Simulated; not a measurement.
Species: C₄H₈N, charge 0, multiplicity 2. It need not be the lowest isomer of its formula. 
Geometry from a B3LYP-D3(BJ)/def2-TZVP optimisation:
SMILES: C1CCC1[NH]
```xyz
13

C     -1.4797     0.2249     0.2610
C     -0.5610    -1.0190     0.1979
C      0.6640    -0.0828     0.2497
C     -0.2834     1.1057    -0.1700
N      1.7601    -0.3669    -0.6019
H     -1.7959     0.4481     1.2803
H     -2.3548     0.2338    -0.3866
H     -0.6063    -1.5134    -0.7729
H     -0.6584    -1.7652     0.9855
H      0.9935     0.0891     1.2849
H     -0.1285     2.0610     0.3292
H     -0.2507     1.2494    -1.2498
H      2.4410     0.3931    -0.4893
```
Charge 0, spin multiplicity 2.

Property: atomisation energy (electronic, to ground-state atoms), in eV. Correlated levels leave the core frozen unless marked. UHF or UKS for open shells. No spin-orbit coupling. Non-relativistic. The coupled-cluster limit lacks core correlation, which all-electron functionals hold. Basis-set limits of correlation are two-point, X^-3; Hartree-Fock from the larger set. [CCSD(T)-MP2]/basis is that difference in the basis named.

| level | program | atomisation energy (eV) |
|---|---|---|
| PBE0/STO-3G | unnamed code | 62.40 |
| LC-wPBE-D3(BJ)/def2-TZVPD | unnamed code + dftd3 | 53.05 |
| B2GP-PLYP-D3(BJ)/def2-TZVPD | unnamed code + dftd3 | … |
| SCS-MP2/STO-3G | unnamed code | 52.69 |
| RI-MP2/CBS(cc-pVTZ,cc-pVQZ)+[CCSD(T)-MP2]/cc-pVTZ | unnamed code | … |

Fill in the missing entries.


- B2GP-PLYP-D3(BJ)/def2-TZVPD, atomisation energy (eV): 51.91
- RI-MP2/CBS(cc-pVTZ,cc-pVQZ)+[CCSD(T)-MP2]/cc-pVTZ, atomisation energy (eV): 52.48
